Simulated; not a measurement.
Sg XCII, configuration [Ne] 3s2 3p3.

All-electron calculation, scalar-relativistic Kohn-Sham, r2SCAN, spin-polarised, spherical densities, finite nucleus; open shells are filled with parallel spins first (spin-orbit coupling, left out, can overturn this in heavy ions); meta-GGA in the generalised Kohn-Sham scheme; Fermi nuclear charge, rms radius 5.97 fm (estimated from 0.836 A^(1/3) + 0.57 fm). Program: a radial shooting solver on a logarithmic mesh with Libxc functionals.

Energy parts (eV):
part                       energy
total                  -770673.94
kinetic                1050539.85
electron-nucleus      -1866335.49
Hartree                  52405.63
exchange-correlation     -7283.93

Orbitals (lengths in bohr, moments of r in powers of bohr; r(max) is where P^2 peaks):
| orbital | occ. | eigenvalue (eV) | <r^4> | r(max) | <1/r> | <r^2> |
|---|---|---|---|---|---|---|
| 1s up | 1 | -175371.0 | 8.780e-08 | 0.006073 | 163.3 | 0.0001700 |
| 1s down | 1 | -175342.3 | 8.778e-08 | 0.006072 | 163.3 | 0.0001700 |
| 2s up | 1 | -42065.87 | 0.00001066 | 0.03796 | 38.94 | 0.002448 |
| 2s down | 1 | -42053.18 | 0.00001064 | 0.03797 | 38.93 | 0.002447 |
| 2p up | 3 | -34807.73 | 0.00001139 | 0.03407 | 29.39 | 0.002388 |
| 2p down | 3 | -34785.46 | 0.00001137 | 0.03410 | 29.38 | 0.002387 |
| 3s up | 1 | -16742.30 | 0.0003065 | 0.1056 | 14.95 | 0.01437 |
| 3s down | 1 | -16663.97 | 0.0003073 | 0.1056 | 14.94 | 0.01438 |
| 3p up | 3 | -14673.68 | 0.0003826 | 0.1105 | 12.32 | 0.01584 |
| 3p down | 0 | -14596.26 | 0.0003839 | 0.1104 | 12.32 | 0.01586 |
| 3d up | 0 | -13517.87 | 0.0002693 | 0.08944 | 11.20 | 0.01278 |
| 3d down | 0 | -13455.25 | 0.0002683 | 0.08911 | 11.22 | 0.01275 |
| 4s up | 0 | -8746.343 | 0.003564 | 0.2132 | 7.696 | 0.05074 |
| 4s down | 0 | -8679.052 | 0.003537 | 0.2128 | 7.739 | 0.05050 |

The highest occupied level is 3p up at -14673.7 eV. Summed over all electrons, <r^2> = 0.09584 bohr^2, which gives a Langevin (diamagnetic) susceptibility term of -0.0759 x 10^-6 cm^3/mol. The spin density at the nucleus is -909 e/bohr^3 (1s -2347, 2s 1433, 3s 5).

Run on one thread of a shared host, so times are rough (Arm Neoverse N1): 0.15 s of CPU time, 0.15 s wall, 9 iterations on 2189 mesh points.
